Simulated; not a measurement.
Reaction (ligand exchange at the Sn–C bond): `N[CH](F)[SnH3]` + `OBO` → `OB[O][SnH3]` + `NCF`

Program: an electronic-structure code. Geometries: PBE0-D4/def2-TZVP. ΔE: electronic, gas phase. CCSD(T)/CBS is the MP2 limit (def2-TZVPP, def2-QZVPP) plus CCSD(T) − MP2 in def2-TZVPP, frozen cores. This one scheme is used for every species. DFT in def2-TZVPP. B3LYP here is the variant with VWN-RPA as its local correlation; programs differ in this. Elements past krypton have def2 core potentials. For Sn outer-core shells are correlated without core-valence functions, which leaves a few kJ/mol of doubt a bond. One conformer a species, not always the lowest.

| level | ΔE (kJ/mol) |
| --- | --- |
| B2PLYP | -73.7 |
| PBE | -60.2 |
| B3LYP | -71.2 |
| SCS-MP2/def2-TZVPP | -76.6 |
| HF/def2-QZVPP | -92.6 |
| SCS-MP2/def2-QZVPP | -78.0 |
| HF/CBS(def2) | -92.9 |
| CCSD/CBS(def2) | -74.2 |

Question: What does CCSD(T)/CBS give? (Best estimate.)

Answer: The calculation gave: -72.6 kJ/mol. The listed levels differ from it by -1.1, 12.4, 1.4, -4.0, -20.0, -5.4, -20.3, -1.6 kJ/mol.

Largest T1 diagnostic among the species: 0.014.

From PBE to PBE0 (25 % exact exchange), in def2-TZVPP and without D4, ΔE moves by −3.9 kJ/mol. In def2-TZVPP, CCSD(T) changes the Hartree–Fock value by +19.2 kJ/mol (the triples alone add +1.6 kJ/mol) and MP2 changes it by +19.0 kJ/mol.

CCSD(T)/CBS has its own doubt, a few kJ/mol and more with outer-core shells, so smaller differences from it don't rank the levels.

Wall times of runs on species here (6 to 10 atoms): PBE0-D4/def2-TZVPP single point (4 runs), 1.1 to 4.9 s each; CCSD(T)/def2-TZVPP single point (4 runs), 13 s to 2.4 min each. They ran on 2 to 4 threads of various AMD EPYC and Arm Neoverse processors. The hosts were shared with other jobs. The program was a development build.
